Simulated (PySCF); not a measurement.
pyrrole (C₄H₅N), singlet, geometry from GFN2-xTB.

Input for PySCF:
```python
from pyscf import gto, scf, dft

mol = gto.M(
    atom='''
H     0.02331855   -0.00569419    2.12133513
N     0.01225989   -0.00299376    1.11530690
C    -0.00104268    1.10746771    0.33287593
C     0.00829435   -1.10923850    0.32682311
C    -0.01369937    0.70723215   -0.97433836
C    -0.00776355   -0.70199109   -0.97818631
H    -0.00054049    2.09153871    0.75876769
H     0.01709616   -2.09558146    0.74733455
H    -0.02586159    1.34596924   -1.83515419
H    -0.01456440   -1.33609757   -1.84247771
''',
    basis='6-31g*',
    verbose=4,
)

mf = dft.RKS(mol)
mf.xc = 'tpss'
mf.kernel()
```

### Question
What is the computed dipole moment (TPSS/6-31G* (PySCF))?

### Answer
1.94 D

### Question
What HOMO energy does TPSS/6-31G* give?

### Answer
-4.65 eV

### Question
What HOMO-LUMO gap does TPSS/6-31G* give?

### Answer
5.54 eV

### Question
Predict the total energy from TPSS/6-31G*.

### Answer
-210.1992 Eh
